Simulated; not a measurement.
`[Cl][InH][SeH]` + `C[O][Zr]([OH])([NH]C(C)C)[O]C` → `C[O][Zr]([OH])([SeH])[O]C` + `CC(C)[NH][InH][Cl]`  (redistribution)

Calculated with an electronic-structure code (gas phase, PBE0-D4/def2-TZVP geometries, no zero-point term in ΔE). CCSD(T)/CBS is the MP2 limit (def2-TZVPP, def2-QZVPP) plus CCSD(T) − MP2 in def2-TZVPP, frozen cores. Functionals use def2-TZVPP. B3LYP here is the variant with VWN-RPA as its local correlation; programs differ in this. Elements past krypton have def2 core potentials. For In, Se, Zr outer-core shells are correlated without core-valence functions, which leaves a few kJ/mol of doubt a bond. Scalar relativity is left out up to krypton. One conformer a species, not always the lowest.

| level | ΔE (kJ/mol) | difference from CCSD(T)/CBS |
| --- | --- | --- |
| r2SCAN-D4 | 42.8 | 5.2 |
| PBE0-D4 | 45.4 | 7.8 |
| B3LYP-D4 | 47.0 | 9.4 |
| ωB97X-V | 42.8 | 5.2 |
| ωB97M-V | 43.9 | 6.3 |
| B2PLYP | 39.4 | 1.8 |
| PBE | 41.6 | 4.0 |
| PBE0 | 43.0 | 5.4 |
| MP2/def2-TZVPP | 35.2 | -2.4 |
| SCS-MP2/def2-TZVPP | 37.0 | -0.6 |
| CCSD(T)/def2-TZVPP | 38.6 | 1.0 |
| HF/def2-QZVPP | 44.8 | 7.2 |
| SCS-MP2/def2-QZVPP | 36.2 | -1.4 |
| HF/CBS(def2) | 44.7 | 7.1 |
| MP2/CBS(def2) | 34.2 | -3.4 |
| CCSD/CBS(def2) | 39.8 | 2.2 |
| CCSD(T)/CBS | 37.6 | 0 |

Largest T1 diagnostic among the species: 0.015.

The D4 term adds +3.3 kJ/mol with B3LYP and +2.4 kJ/mol with PBE0; it sums over pairs of atoms, weighted by their polarisabilities, and B3LYP, whose exchange is more repulsive, gets the larger term. In def2-TZVPP, CCSD(T) changes the Hartree–Fock value by −7.3 kJ/mol (the triples alone add −2.3 kJ/mol) and MP2 changes it by −10.7 kJ/mol.

CCSD(T)/CBS has its own doubt, a few kJ/mol and more with outer-core shells, so smaller differences from it don't rank the levels.

Wall-clock times of runs on species here (5 to 25 atoms): PBE0-D4/def2-TZVPP single point (4 runs), 3.4 to 12 s each on 2 to 4 threads, plus one NVIDIA H100 GPU for 3 of the runs; PBE0-D4/def2-TZVP vibrational analysis (2 runs), 99 s to 4.3 min each on 2 threads, plus one NVIDIA H100 GPU for one of the runs. The processor was AMD EPYC 7R13 (where recorded). Some hosts and some GPUs were shared, and the program was a development build.
